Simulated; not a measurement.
The numbers below are computed, except where a source is named.
Charge is removed step by step from the 2p (averaged over the sub-levels emptied) level of the radon ion Rn77+, starting from [He] 2s2 2p5. Level of theory: Dirac Kohn-Sham, PBEsol, spin-unpolarised, spherical densities, point nucleus; open shells are shared between the two j in proportion to 2j + 1 (a radial shooting solver on a logarithmic mesh with Libxc functionals).

removed (e) = 0: E - E(0) (eV) 0.000; eigenvalue (eV) -22984; E minus straight line (eV) 0.000
removed (e) = 0.25: E - E(0) (eV) 5759.1; eigenvalue (eV) -23089; E minus straight line (eV) -39.418
removed (e) = 0.5: E - E(0) (eV) 11544.5; eigenvalue (eV) -23194; E minus straight line (eV) -52.576
removed (e) = 0.75: E - E(0) (eV) 17356.2; eigenvalue (eV) -23299; E minus straight line (eV) -39.446
removed (e) = 1: E - E(0) (eV) 23194; eigenvalue (eV) -23405; E minus straight line (eV) 0.000

Removing the whole electron costs 23194 eV by Delta-SCF, against 22984 eV from minus the eigenvalue at the starting occupation. Slater's transition state (half an electron removed) gives 23194 eV. Integrating minus the eigenvalue over the occupation (Janak's theorem) gives 23194 eV. The mean slope of the eigenvalue, de/dn, is 421 eV per electron. Ionisation energy of Rn77+ in the NIST Atomic Spectra Database: 22160 eV (theoretical).

Beside tabulated values, note that spin-unpolarised runs miss the spin-polarisation part of the exchange energy of open shells.

Time and hardware: 5 timed runs behind this took 0.05 s of wall time each, on one thread (processor not recorded).
